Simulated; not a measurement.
The numbers below are computed, except where a source is named.
Problem. Species: Ac71+. Configuration: [He] 2s2 2p5.75 3s2 3p6 4f0.25 (fractional occupations, a model configuration). Code: a radial shooting solver on a logarithmic mesh with Libxc functionals. Model: scalar-relativistic Kohn-Sham, TASK exchange with Perdew-Wang LDA correlation, spin-polarised, spherical densities, finite nucleus; open shells are filled with parallel spins first (spin-orbit coupling, left out, can overturn this in heavy ions); meta-GGA in the generalised Kohn-Sham scheme; Fermi nuclear charge, rms radius 5.6697 fm. Some entries of the table are withheld. Estimate them.

| orbital | occ. | eigenvalue (eV) | <1/r> (bohr^-1) | <r> (bohr) |
|---|---|---|---|---|
| 1s up | 1 | -113237.6 | 115.7 | 0.01433 |
| 1s down | 1 | -113231.9 | 115.7 | 0.01433 |
| 2s up | 1 | -25718.92 | 27.52 | (1) |
| 2s down | 1 | -25710.67 | 27.52 | (2) |
| 2p up | 3 | -22581.63 | 23.37 | (3) |
| 2p down | 2.75 | -22571.63 | 23.37 | (4) |
| 3s up | 1 | (5) | 10.84 | 0.1464 |
| 3s down | 1 | (6) | 10.84 | 0.1463 |
| 3p up | 3 | -9180.168 | 9.667 | 0.1470 |
| 3p down | 3 | -9175.818 | 9.669 | 0.1470 |
| 4f up | 0.25 | -4432.390 | 4.726 | 0.2397 |

Solution. 
(1) 2s up <r> (bohr): 0.05969
(2) 2s down <r> (bohr): 0.05970
(3) 2p up <r> (bohr): 0.05498
(4) 2p down <r> (bohr): 0.05499
(5) 3s up eigenvalue (eV): -10089.61
(6) 3s down eigenvalue (eV): -10085.28

Timing: the run behind this took 0.13 s of wall time on one thread of Arm Neoverse V2. The host was shared with other jobs, which can slow a run.
